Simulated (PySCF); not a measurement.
A GIAO shielding run with PySCF 2.14.0 with density-fitted response routines (density fitting, scalar relativity only through the core potential, gas phase) on (Me)3Zr-S-SiH3:

```
$ OMP_NUM_THREADS=1 python probes_run.py task.json out

{"job": {"kind": "nmr", "xc": "PBE0", "basis": {"default": "pcSseg-1", "Zr": "def2-TZVP"}}, "charge": 0, "multiplicity": 1}
Zr     0.103325     0.505787    -0.013491
C      0.123886     2.694687    -0.291829
C     -1.431679     0.062521     1.508173
C     -0.496226    -0.363847    -1.950294
S      2.348347    -0.235563     0.684775
Si     1.641966    -2.245215     0.695673
H      0.899832     3.002472    -1.016461
H     -0.850371     3.053932    -0.673206
H      0.324201     3.221884     0.658958
H     -2.188033    -0.646309     1.124083
H     -1.953053     1.000549     1.779028
H     -1.009993    -0.364795     2.435157
H      0.277468    -1.013527    -2.397339
H     -0.696776     0.457914    -2.664052
H     -1.421869    -0.960873    -1.854573
H      0.181672    -2.199155     0.318242
H      1.744376    -2.865574     2.047291
H      2.346606    -3.087966    -0.312416
```

Hardware: 1 thread of an Arm Neoverse V1, shared host. The job also computes population analyses, field gradients.

(1) How large is the calculation?

(2) How long does it take, and how much memory does it need?

(3) And these other runs on the same molecule and hardware: GIAO shielding at wB97X-D/pcSseg-1 (def2-TZVP on Zr)?

Results:

(1) 72 electrons, 199 basis functions and 1126 auxiliary functions.

(2) 47 s of wall time, with 14 SCF cycles and 5 response iterations; peak memory 1.2 GiB. Times on a shared host scatter by some tens of per cent.

(3) wB97X-D/pcSseg-1 (def2-TZVP on Zr): 199 functions, 44 s.
